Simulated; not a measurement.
Basis sets compared for Cu(C2H4)F (C₂H₄CuF). Charge 0, multiplicity 1. Geometry B3LYP-D4/def2-SVP. The program on 2 threads of Arm Neoverse V1 on a shared host; times are rough, and most runs start from earlier orbitals.

```xyz
8

Cu    1.169    0.011   -0.524
C    -0.873    0.002   -0.368
C    -0.310   -0.013    0.888
H    -1.209    0.938   -0.828
H    -1.204   -0.922   -0.853
H    -0.174   -0.950    1.438
H    -0.180    0.909    1.463
F     2.782    0.025   -1.217
```

Binding counts from free atoms (Cu doublet, C triplet, H doublet, F doublet) in the same basis, without a counterpoise term.

```csv
level,functions,energy (Eh),HOMO (eV),LUMO (eV),binding per atom (eV),wall time
PBE-D4/def2-SVP,93,-1818.1763,-5.45,-2.53,3.96,1.8 s
PBE-D4/def2-TZVP,162,-1818.6491,-5.99,-2.82,3.90,2.9 s
r2SCAN-D4/def2-TZVP,162,-1818.9884,-6.19,-2.68,3.83,6 s
PBE0-D4/def2-SVP,93,-1818.1833,-7.25,-1.67,3.82,2.2 s
PBE0-D4/def2-TZVP (with forces),162,-1818.6435,-7.60,-1.91,3.77,5.5 s
```

Task: Estimate the rows for PBE-D4/def2-TZVPD, r2SCAN-D4/def2-TZVPD, PBE0-D4/def2-TZVPD.

Result: 
| level | functions | energy (Eh) | HOMO (eV) | LUMO (eV) | binding per atom (eV) | wall time |
| --- | --- | --- | --- | --- | --- | --- |
| PBE-D4/def2-TZVPD | 198 | -1818.6531 | -6.05 | -2.86 | 3.90 | 3.9 s |
| r2SCAN-D4/def2-TZVPD | 198 | -1818.9917 | -6.21 | -2.70 | 3.84 | 8 s |
| PBE0-D4/def2-TZVPD | 198 | -1818.6468 | -7.63 | -1.95 | 3.78 | 4.8 s |
